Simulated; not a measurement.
Reaction (substitution at a C–S bond): `C=CSCC` + `C[SiH2]O` → `C=CO[SiH2]C` + `CCS`

Gas-phase electronic energies from the program, PBE0-D4/def2-TZVP geometries. CCSD(T)/CBS is the MP2 limit (def2-TZVPP, def2-QZVPP) plus CCSD(T) − MP2 in def2-TZVPP, frozen cores. This one scheme is used for every species. Functionals use def2-TZVPP. One conformer a species, not always the lowest.

`C=CSCC`:

Z-matrix (Å, degrees):
```
C
C 1 1.517
S 1 1.802 2 114.1
H 1 1.092 2 110.9 3 -117.4
H 1 1.093 2 112.1 3 123.4
H 2 1.091 1 111.4 3 -58.9
H 2 1.091 1 110.7 3 61.1
H 2 1.094 1 110.4 3 -179.1
C 3 1.736 1 103.3 2 77.5
C 9 1.330 3 129.9 1 2.9
H 9 1.087 3 110.3 1 -177.8
H 10 1.083 9 119.8 3 178.8
H 10 1.083 9 123.2 3 -1.0
```

`C[SiH2]O`:

```xyz
9

C     0.990   -0.564   -0.278
Si   -0.705    0.206   -0.202
O    -1.167    0.573    1.340
H     1.238   -0.833   -1.309
H     1.035   -1.471    0.330
H     1.759    0.126    0.079
H    -1.732   -0.745   -0.694
H    -0.717    1.430   -1.055
H    -0.702    1.278    1.789
```

`C=CO[SiH2]C`:

Z-matrix (Å, degrees):
```
Si
C 1 1.859
O 1 1.664 2 111.6
H 1 1.482 2 111.2 3 -115.5
H 1 1.488 2 110.6 3 122.4
H 2 1.092 1 111.6 3 -62.2
H 2 1.092 1 110.7 3 58.5
H 2 1.094 1 109.9 3 177.8
C 3 1.348 1 127.1 2 68.6
C 9 1.328 3 127.1 1 4.5
H 9 1.086 3 111.6 1 -175.8
H 10 1.081 9 119.3 3 179.5
H 10 1.084 9 122.9 3 0.5
```

`CCS`:

Cartesian coordinates in Å:
```
C -0.302 -0.801 -0.441
C 0.582 0.362 -0.042
S 0.186 1.070 1.579
H -0.263 -1.595 0.306
H 0.018 -1.214 -1.403
H -1.343 -0.487 -0.542
H 1.622 0.043 0.055
H 0.561 1.155 -0.792
H -1.061 1.466 1.279
```

| level | ΔE (kJ/mol) | difference from CCSD(T)/CBS |
| --- | --- | --- |
| PBE0-D4 | 32.4 | -3.2 |
| ωB97X-V | 26.5 | -9.1 |
| B2PLYP | 31.0 | -4.6 |
| HF/def2-TZVPP | 14.5 | -21.1 |
| MP2/def2-TZVPP | 40.9 | 5.3 |
| SCS-MP2/def2-TZVPP | 34.4 | -1.2 |
| CCSD(T)/def2-TZVPP | 31.7 | -3.9 |
| HF/def2-QZVPP | 14.3 | -21.3 |
| MP2/CBS(def2) | 44.8 | 9.2 |
| CCSD/CBS(def2) | 32.5 | -3.1 |
| CCSD(T)/CBS | 35.6 | 0 |

Largest T1 diagnostic among the species: 0.012.

In def2-TZVPP, CCSD(T) changes the Hartree–Fock value by +17.2 kJ/mol (the triples alone add +3.1 kJ/mol) and MP2 changes it by +26.4 kJ/mol.

CCSD(T)/CBS has its own doubt, a few kJ/mol and more with outer-core shells, so smaller differences from it don't rank the levels.

Wall times of runs on species here (9 to 13 atoms): PBE0-D4/def2-TZVPP single point (4 runs), 1.6 to 23 s each on 2 to 4 threads, plus one NVIDIA H100 GPU for 2 of the runs; CCSD(T)/def2-QZVPP single point, 12 s on one NVIDIA H100 GPU, with 2 threads; CCSD(T)/def2-TZVPP single point (4 runs), 15 to 56 s each on 2 to 4 threads, plus one NVIDIA H100 GPU for 2 of the runs; PBE0-D4/def2-TZVP vibrational analysis (2 runs), 50 s to 2.1 min each on 2 to 4 threads. They ran on AMD EPYC 7R13 or Intel Xeon Platinum 8259CL (where recorded). Some hosts and some GPUs were shared with other jobs. The program was a development build.
